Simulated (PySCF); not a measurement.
Molecule: SMILES BrC1CC1, C3H5Br.

Geometry:
| atom | x (Å) | y (Å) | z (Å) |
| --- | --- | --- | --- |
| Br1 | 2.142 | -0.824 | -0.736 |
| C2 | 0.626 | -0.362 | 0.334 |
| C3 | -0.747 | -0.446 | -0.245 |
| C4 | -0.131 | 0.893 | 0.053 |
| H5 | 0.785 | -0.667 | 1.371 |
| H6 | -1.547 | -0.822 | 0.399 |
| H7 | -0.832 | -0.740 | -1.294 |
| H8 | -0.492 | 1.465 | 0.912 |
| H9 | 0.196 | 1.501 | -0.794 |

Geometry PBE0-D3(BJ)/def2-SVP throughout; GIAO in PySCF 2.14.0 with density-fitted response routines, gas phase, one conformer, non-relativistic; equivalent atoms averaged; functional PBE0.

Task: How do the absolute shieldings σ depend on the basis set? (ppm; last column core-seconds on shared hosts with different chips, so compare them loosely)

Result: 
```tsv
basis set	functions	Br1	C2	C3/C4	H5	H6/H8	H7/H9	core-s
STO-3G	38	2705.8	203.5	218.6	31.31	31.82	31.87	3.2
pcSseg-0	62	2288.1	167.7	181.0	30.94	31.72	32.03	4
6-31G	64	2353.5	173.9	186.8	30.25	31.50	31.75	6.1
6-31G*	84	2324.1	167.2	182.4	29.38	31.00	31.11	7.4
cc-pVDZ	94	2307.0	167.9	185.2	28.87	30.54	30.69	8.3
def2-SVP	99	2283.5	168.0	183.6	29.06	30.63	30.79	8
pcSseg-1	117	2213.6	156.9	173.0	28.72	30.36	30.55	6.2
aug-cc-pVDZ	150	2306.8	166.1	183.9	28.68	30.50	30.63	12
def2-TZVP	171	2256.2	158.5	175.5	28.84	30.60	30.74	17
cc-pVTZ	203	2266.5	159.5	175.9	28.66	30.43	30.59	19
pcSseg-2	241	2211.0	155.4	172.2	28.56	30.35	30.50	29
```

Task: Which nucleus moves most, in ppm?

Result: Br1 (bromine bonded to C): from 2211.0 ppm with pcSseg-2 to 2705.8 ppm with STO-3G. The smallest spread is 1.47 ppm, at H6/H8. Proton shifts span only some 12 ppm, so a few tenths of a ppm matter as much there as several ppm in carbon.

Task: Taking the largest basis, pcSseg-2 (241 functions), as the yardstick, rank the others by their worst heavy-atom deviation.

Result: pcSseg-1 2.7 ppm (117 functions), def2-TZVP 45.2 ppm (171 functions), cc-pVTZ 55.5 ppm (203 functions), def2-SVP 72.5 ppm (99 functions), pcSseg-0 77.1 ppm (62 functions), aug-cc-pVDZ 95.8 ppm (150 functions), cc-pVDZ 96.0 ppm (94 functions), 6-31G* 113.1 ppm (84 functions), 6-31G 142.5 ppm (64 functions), STO-3G 494.8 ppm (38 functions).

Relativistic effects, spin–orbit coupling among them, are left out; they matter for Br and for the light atoms bonded to it.

A small basis that lands close on one nucleus may do so by chance; judge by the trend and by all nuclei.

Hardware used for the timed runs behind this: one thread of Intel Xeon Platinum 8488C (where recorded). Some machines were shared with other jobs.
